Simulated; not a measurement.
Problem. These are the eigenvalues of the occupied orbitals of an atom or ion with whole-number occupations (Ry). All-electron calculation, Dirac Kohn-Sham, PBE, spin-unpolarised, spherical densities, finite nucleus; Fermi nuclear charge, rms radius of each element as measured or else 0.836 A^(1/3) + 0.57 fm. Program: a radial shooting solver on a logarithmic mesh with Libxc functionals.

| orbital | eigenvalue |
|---|---|
| 1s1/2 | -15506.69 |
| 2s1/2 | -3208.097 |
| 2p1/2 | -3139.951 |
| 2p3/2 | -2161.065 |
| 3s1/2 | -867.2372 |
| 3p1/2 | -831.0184 |
| 3p3/2 | -592.8415 |
| 3d3/2 | -533.3502 |
| 3d5/2 | -494.6553 |
| 4s1/2 | -252.5944 |
| 4p1/2 | -234.1779 |
| 4p3/2 | -165.5060 |
| 4d3/2 | -136.3215 |
| 4d5/2 | -125.7015 |
| 4f5/2 | -87.51599 |
| 4f7/2 | -84.35482 |
| 5s1/2 | -68.21419 |
| 5p1/2 | -59.72204 |
| 5p3/2 | -39.55174 |
| 5d3/2 | -27.04380 |
| 5d5/2 | -24.26686 |
| 6s1/2 | -13.75093 |
| 6p1/2 | -10.50546 |
| 5f5/2 | -9.33514 |
| 5f7/2 | -8.70847 |
| 6p3/2 | -5.90039 |
| 6d3/2 | -2.05513 |
| 6d5/2 | -1.64810 |
| 7s1/2 | -1.47635 |
| 7p1/2 | -0.71485 |
| 7p3/2 | -0.26333 |

Which element is it, and in what charge state? The configuration may be excited. Open shells, if any, fill j = l - 1/2 first.

Solution. Z = 116, livermorium, charge 0: Lv in [Rn] 5f14 6d10 7s2 7p4. The list shows which subshells hold electrons but not how many an open one holds; the 1s level, -7753.3 hartree, gives Z - s = 124.5 by -(Z - s)^2/2, which with screening and relativity narrows Z to a few neighbours, and the depths of the outer levels then fix element, charge and occupations together.

Time and hardware: the calculation behind this took 0.28 s on one thread (processor not recorded).
